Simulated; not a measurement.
Program: an electronic-structure code.

The input (input.yaml):

```yaml
accuracy: low
crystal:
  lattice:
    - [6.956189, 0.0, 0.0]
    - [0.0, 6.956189, 0.0]
    - [0.0, 0.0, 6.956189]
  atoms:
    - { symbol: O, position: [0.2679952, 0.93219919, 0.08979064] }
    - { symbol: H, position: [0.21165773, 0.91962364, 0.22607746] }
    - { symbol: H, position: [0.40517727, 0.89648882, 0.11876262] }
    - { symbol: O, position: [0.52258159, 0.99026343, 0.38570975] }
    - { symbol: H, position: [0.62647971, 1.08360005, 0.44087994] }
    - { symbol: H, position: [0.5274488, 0.90445892, 0.4909529] }
    - { symbol: O, position: [0.29810172, 0.49860958, 0.80526434] }
    - { symbol: H, position: [0.40063123, 0.6111149, 0.81697039] }
    - { symbol: H, position: [0.35316583, 0.35363126, 0.81688164] }
    - { symbol: O, position: [1.01173505, 0.31849091, -0.0754263] }
    - { symbol: H, position: [0.98437867, 0.2399549, 0.03484828] }
    - { symbol: H, position: [0.87840307, 0.33655288, -0.10971528] }
    - { symbol: O, position: [0.79097161, 0.74341644, 0.91054189] }
    - { symbol: H, position: [0.84604056, 0.86314068, 0.9234152] }
    - { symbol: H, position: [0.74314866, 0.71241569, 1.04990614] }
    - { symbol: O, position: [0.57674912, 0.46257087, 0.50412424] }
    - { symbol: H, position: [0.5037753, 0.34864698, 0.46349515] }
    - { symbol: H, position: [0.60893119, 0.43062681, 0.62944307] }
    - { symbol: O, position: [0.1521467, 0.54358709, 0.32109559] }
    - { symbol: H, position: [0.10938634, 0.39541329, 0.37985044] }
    - { symbol: H, position: [0.02678286, 0.62577412, 0.30467026] }
    - { symbol: O, position: [0.83167231, 0.74945382, 0.3216015] }
    - { symbol: H, position: [0.7714772, 0.86942071, 0.34581947] }
    - { symbol: H, position: [0.76229359, 0.65103864, 0.38447421] }
    - { symbol: Zn, position: [0.12575442, 0.55804685, 0.99609331] }
    - { symbol: Cl, position: [0.56713609, 0.15783514, 0.84771929] }
    - { symbol: Cl, position: [0.97223956, 0.16043467, 0.3582635] }
basis:
  ecutwfc: 420.0
kpoints:
  mp_grid: { grid: [1, 1, 1] }
hamiltonian:
  xc: pbe
scf:
  occupations: { method: fermi_dirac, width: 0.02 }
  lower_state_search: "off"
  max_iter: 61
md:
  timestep: 10.0
  n_steps: 25
  ensemble: nvt_langevin
  temperature: 1500.0
  initial_velocities: maxwell_boltzmann
  seed: 768803
  friction: 0.005
```

Launched with:

```bash
$ dft run input.yaml --threads 1 --pin off --max-ram 3072MiB --backend cpu --events-out ev --progress --plain --runs-dir out
```

Q: Is this a sound run?

A: The time step is many times too long. The program accepted the input, but its numbers aren't properties of this system. The calculation hadn't finished when its time ran out.

```
md step     0: t =     0.00 fs  T =  1444.4 K  F+E_penalty+E_count = -10273.66563312 eV  E_kin = 5.041140 eV  (9 SCF iters)
md step     1: t =    10.00 fs  T = 28077593.9 K  F+E_penalty+E_count = -10022.90052397 eV  E_kin = 97991.363511 eV  (54 SCF iters)
md step     2: t =    20.00 fs  T = 198854754.1 K  F+E_penalty+E_count = -9907.45885497 eV  E_kin = 694007.063088 eV  (29 SCF iters)
md step     3: t =    30.00 fs  T = 451410155.7 K  F+E_penalty+E_count = -9965.80473877 eV  E_kin = 1575430.458462 eV  (24 SCF iters)
```

Time and hardware: the PBE dynamics run behind this (27 atoms in its input) was stopped at its time limit after 4.2 min of wall time on one thread of Arm Neoverse V1, with a peak memory of 0.4 GiB. The host was shared, so the time is rough. The program was a development build.
